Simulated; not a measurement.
Consider the cleavage of the Si–Ge bond: `[OH][Ge]([SiH3])([Cl])[Cl]` + `NC(N)O` → `NC(O)N[SiH3]` + `[OH][GeH]([Cl])[Cl]`.

Calculated with an electronic-structure code (gas phase, PBE0-D4/def2-TZVP geometries, no zero-point term in ΔE). CCSD(T)/CBS adds triple-zeta CCSD(T) − MP2 to the extrapolated MP2 energy (def2 sets, frozen cores). DFT in def2-TZVPP. B3LYP here is the variant with VWN-RPA as its local correlation; programs differ in this. For Ge outer-core shells are correlated without core-valence functions, which leaves a few kJ/mol of doubt a bond. Scalar relativity is left out up to krypton. One conformer a species, not always the lowest.

| level | ΔE (kJ/mol) | difference from CCSD(T)/CBS |
| --- | --- | --- |
| PBE-D4 | -5.6 | 14.8 |
| BLYP-D4 | -12.4 | 8.0 |
| B97M-V | -23.6 | -3.2 |
| PBE0-D4 | -11.8 | 8.6 |
| B3LYP-D4 | -16.8 | 3.6 |
| r2SCAN0-D4 | -20.3 | 0.1 |
| PBE-QIDH | -21.6 | -1.2 |
| revPBE | -4.4 | 16.0 |
| r2SCANh | -18.7 | 1.7 |
| RPA@PBE/def2-TZVPP | -24.3 | -3.9 |
| HF/def2-SVP | -36.5 | -16.1 |
| CCSD(T)/def2-SVP | -30.0 | -9.6 |
| CCSD/def2-TZVPP | -25.2 | -4.8 |
| HF/def2-QZVPP | -37.3 | -16.9 |
| MP2/def2-QZVPP | -25.6 | -5.2 |
| SCS-MP2/def2-QZVPP | -28.5 | -8.1 |
| CCSD(T)/CBS | -20.4 | 0 |

Largest T1 diagnostic among the species: 0.011.

At CCSD(T), def2-SVP lies −9.6 kJ/mol from the extrapolated value and def2-TZVPP −3.2 kJ/mol. Leaving LDA and LC-ωPBE aside and taking each functional with its dispersion term where it has one, the values, not all of them listed here, spread over 18.6 kJ/mol, from CAM-B3LYP-D4 to PBE-D4. LDA lies −7.0 kJ/mol from PBE without D4.

CCSD(T)/CBS has its own doubt, a few kJ/mol and more with outer-core shells, so smaller differences from it don't rank the levels.

Wall-clock times of runs on species here (6 to 13 atoms): BLYP-D4/def2-TZVPP single point (4 runs), 1.4 to 2.8 s each; CAM-B3LYP-D4/def2-TZVPP single point (4 runs), 2.3 to 6 s each; B97M-V/def2-TZVPP single point (4 runs), 5.5 to 12 s each; CCSD(T)/def2-TZVPP single point (4 runs), 63 s to 5.1 min each. They ran on 2 to 4 threads of AMD EPYC 9B14 or Arm Neoverse V1 (where recorded). Some hosts were shared, so the times are rough. The program was a development build.
